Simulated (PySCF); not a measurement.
Gas-phase reaction: Sn(OH)2 + 4 C2H4 = Sn(CH3)4 + HCOOH + C3H4 (propyne)

Energies from PySCF, thermal terms from the rigid-rotor harmonic-oscillator model, ideal gas at 1 bar. † marks an energy on the PBE0/def2-TZVP geometry and frequencies; other levels use their own. MP2 and CCSD(T) freeze the core. All species are closed-shell singlets. B3LYP is the form with VWN-RPA correlation. Sn: scalar-relativistic def2 core potential, no spin-orbit coupling. Sn(OH)2: computed as isolated molecules; such fragments, hydroxides, amides, oligomers or adducts are transient or little studied in the gas. MP2 isn't extrapolated to the basis-set limit; its ΔH°(298 K) is -110.5 kJ in def2-SVP and -82.7 kJ in def2-TZVPP. CCSD(T) isn't extrapolated to the basis-set limit. The harmonic model lacks anharmonicity and excited electronic states, which grow with temperature; levels with a mode under 35 cm⁻¹ are left out. Internal rotation in Sn(OH)2, Sn(CH3)4, HCOOH is treated as a harmonic vibration of one conformer, which makes the entropy rough.

```
level              ΔE electronic, kJ  ΔH°(298 K), kJ  ΔS°(298 K), J/K  ΔG°(2500 K), kJ
-----------------  -----------------  --------------  ---------------  ---------------
B3LYP/def2-TZVP†                   5              12             -265              582
BLYP/def2-TZVP†                   38              45             -265              615
CCSD(T)/def2-SVP†                -73             -65             -265              505
HF/def2-TZVP†                     -2               5             -265              575
MP2/def2-SVP†                   -118            -111             -265              460
PBE/def2-SVP                     -91             -82             -261              479
PBE/def2-TZVP†                   -48             -41             -265              530
PBE0/def2-SVP†                  -117            -110             -265              460
r2SCAN/def2-TZVP†                -65             -58             -265              513
```
ΔH° is lowest at MP2/def2-SVP† and highest at BLYP/def2-TZVP†. No reference value is set beside these.
